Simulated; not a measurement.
Values are calculated unless marked as measured or tabulated.
Polarisability of the mendelevium ion Md3+, [Rn] 5f12, at imaginary frequency. Level of theory: non-relativistic Kohn-Sham, LDA (Slater exchange, Perdew-Wang correlation), spin-polarised, spherical densities, point nucleus; open shells are filled with parallel spins first (spin-orbit coupling, left out, can overturn this in heavy ions); relativity is left out, which matters for an element this heavy (a radial shooting solver on a logarithmic mesh with Libxc functionals). Response by self-consistent Sternheimer equations with the Hartree and adiabatic LDA kernel.

| w (hartree) | alpha1(iw) (bohr^3) |
|---|---|
| 0.00266 | 6.483 |
| 0.0143 | 6.482 |
| 0.0360 | 6.477 |
| 0.0697 | 6.463 |
| 0.118 | 6.425 |
| 0.186 | 6.342 |
| 0.280 | 6.174 |
| 0.413 | 5.855 |
| 0.605 | 5.300 |
| 0.892 | 4.441 |
| 1.35 | 3.326 |
| 2.12 | 2.163 |
| 3.59 | 1.177 |
| 6.94 | 0.4801 |
| 17.5 | 0.1125 |

Static values: alpha1 = 6.483 bohr^3 (0.9607 angstrom^3; uncoupled 12.99). C6 = 45.87, triple-dipole C9 = 209.2 atomic units. One-pole (London) frequency 4 C6 / (3 alpha1^2) = 1.455 hartree, against 1.625 for minus the highest occupied eigenvalue. The dipole shielding factor is 0.971, as the force sum rule N/Z = 0.970 demands.

The calculation behind this took 6.4 s on one thread (processor not recorded).
